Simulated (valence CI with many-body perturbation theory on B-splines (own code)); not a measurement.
The numbers below are computed, except where a source is named.
Hyperfine factors and g values of Fm XXXVIII

Level of theory: valence CI with perturbative core correlation (CI+MBPT): three valence electrons over a frozen Dirac-Fock core [Kr] 4d10 4f14, radial functions for each j: 11 s, 11 p, 10 d, 8 f, 5 g, 2 h, with the one-electron correlation potential Σ1 (screened to all orders), the two-electron term Σ2, the three-electron term Σ3, Breit, model QED; selected single and double excitations, second order for the rest, scaled by the run's own slope (own B-spline code, finite nucleus).

The last digits are not significant, and no measured levels were compared; by estimate large intervals hold to a few tenths of a per cent, small ones and those within an open d or f shell to about a per cent. The list stops below the first excitations out of the core.

A/g_I is the dipole constant over the nuclear g factor μ/I (μ in nuclear magnetons, uniformly magnetised nucleus), B/Q the quadrupole constant per barn. Both hold the static response of the core; the bare values leave it out. Large factors of s and p1/2 electrons are usually good to 5 to 10 %; those of open d and f shells near neutrality can be off by tens of per cent, and small factors of p3/2, d and f electrons come from cancelling terms and can be off by a factor of two or in sign, in half-filled shells by more. B is blank for J = 1/2, where it vanishes, and for nearly pure S terms. Energies count from the lowest level.

Levels are named by their leading jj configuration (3d3/2^4 stands for four electrons in 3d with j = 3/2), which in mixed levels can hold well under half, so a name can repeat and another be missing. Letters in brackets count levels of one name in rising energy.

```
                     Level  E (cm⁻¹)      g  A/g_I (MHz)  A/g_I bare  B/Q (MHz/b)  B/Q bare
        (5s^2 5p1/2) J=1/2         0  0.661       893000      861000                       
        (5s 5p1/2^2) J=1/2    683660  2.106      2460000     2360000                       
        (5s^2 5p3/2) J=3/2   1019000  1.331        47700       43900       112000    106000
(5s 5p1/2 5p3/2) J=3/2 [a]   1622800  1.640       505000      483000        91600     87200
    (5s 5p1/2 5p3/2) J=5/2   1673400  1.346       699000      671000        86900     82800
(5s 5p1/2 5p3/2) J=3/2 [b]   1737200  1.009        31500       28700        63900     61000
    (5s 5p1/2 5p3/2) J=1/2   1743200  1.277     -1010000     -976000
```

Cost: the calculation behind this needed 1.7 min (wall time) on one thread of Arm Neoverse V1. The host was shared with other jobs, which can slow a run.
